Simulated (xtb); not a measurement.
xtb was given this input:
```
$ xtb mol.xyz --gfn 0 --chrg 0 --uhf 0 --json

# file mol.xyz
9

C      1.42745564    -0.35252996     0.80410118
Se     0.01857231     0.17766848    -0.43947715
C     -1.49174355    -0.26246801     0.71714532
H      1.32047632    -1.40944573     1.03668694
H      2.38153568    -0.17314924     0.31701118
H      1.35160354     0.24752203     1.70786870
H     -1.46408325    -1.32353763     0.95374167
H     -2.40230747    -0.02556005     0.17451211
H     -1.43295603     0.33343014     1.62492343
```

### Question
What does this run give for the HOMO-LUMO gap, partial charges in atom order?

### Answer

HOMO-LUMO gap: 4.03 eV
partial charges in atom order: C1 -0.25, Se2 -0.19, C3 -0.25, H4 0.11, H5 0.12, H6 0.11, H7 0.11, H8 0.12, H9 0.11
